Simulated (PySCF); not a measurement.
Cost against size for one kind of job: GIAO PBE0/pcSseg-1 NMR shielding, non-relativistic, gas phase (PySCF 2.14.0, density-fitted response routines); work: shieldings, ring-centre shieldings, charges and field gradients. Hardware: an Arm Neoverse N1 with one thread, no GPU, shared host. Other jobs ran on the host; a repeat could differ by tens of per cent or more. Peak memory is the resident size of the whole Python process, interpreter and libraries included.

```
                  species (SMILES)  atoms  electrons  basis functions  SCF cycles  wall time  peak memory
           C#[C][Al]([Br])[CH]1CC1     13         84              180          12       49 s     0.86 GiB
                    NC(=O)C=C1CCC1     17         60              181          14       41 s     0.82 GiB
      OC[C@@H]1[C@@H](F)O[C@@H]1CF     17         72              193          14          ?            ?
               ClC(Cl)(Cl)C1COBOC1     16        102              221          14       89 s      1.0 GiB
CC[Si@@H]1C[C@@H](F)C[C@@H]1[SiH3]     24         88              242          12          ?            ?
```

Q: Estimate the withheld figures.

A: `OC[C@@H]1[C@@H](F)O[C@@H]1CF`: 60 s, 0.90 GiB; `CC[Si@@H]1C[C@@H](F)C[C@@H]1[SiH3]`: 1.7 min, 1.1 GiB.
